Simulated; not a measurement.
Pd9+, 37 electrons, occupied as [Kr] 5s1 (not the ground configuration). Calculated with a radial shooting solver on a logarithmic mesh with Libxc functionals: scalar-relativistic Kohn-Sham, LDA (Slater exchange, VWN5 correlation), spin-polarised, spherical densities, finite nucleus; open shells are filled with parallel spins first (spin-orbit coupling, left out, can overturn this in heavy ions); Fermi nuclear charge, rms radius 4.5318 fm.

Local quantities along the radius. ELF = 1/(1 + alpha^2) is the electron localisation function; alpha = (tau - tau_W)/tau_unif compares the Pauli kinetic energy density with that of the uniform gas (summed over spins). tau is taken from the large components.

```
   r/bohr * ELF (the largest magnitude, 0.999, reaches the edge; | marks zero)
 0.001088 |                                                      *
 0.001429 |                                                      *
 0.001875 |                                                      *
 0.002442 |                                                      *
 0.003205 |                                                      *
 0.004207 |                                                      *
 0.005521 |                                                      *
 0.007247 |                                                      *
 0.009437 |                                                      *
  0.01239 |                                                      *
  0.01626 |                                                     *
  0.02134 |                                                   *
  0.02801 |                                          *
  0.03677 |                        *
  0.04788 |                *
  0.06284 |                        *
  0.08249 |                                     *
   0.1083 |                                         *
   0.1421 |                             *
   0.1851 |               *
   0.2429 |                           *
   0.3188 |                                         *
   0.4185 |                                     *
   0.5493 |              *
   0.7153 |                   *
   0.9388 |                                           *
    1.232 |                            *
    1.617 |            *
    2.123 |                                        *
    2.765 |                                                    *
    3.629 |                                                     *
```

On this mesh the ELF has minima near r = 0.048, 0.19, 0.63, 1.6 bohr, which separate the shells, and maxima near 0.11 (0.76), 0.37 (0.77), 0.94 (0.79).

Time and hardware: the run behind this took 0.23 s of wall time on one thread (processor not recorded).
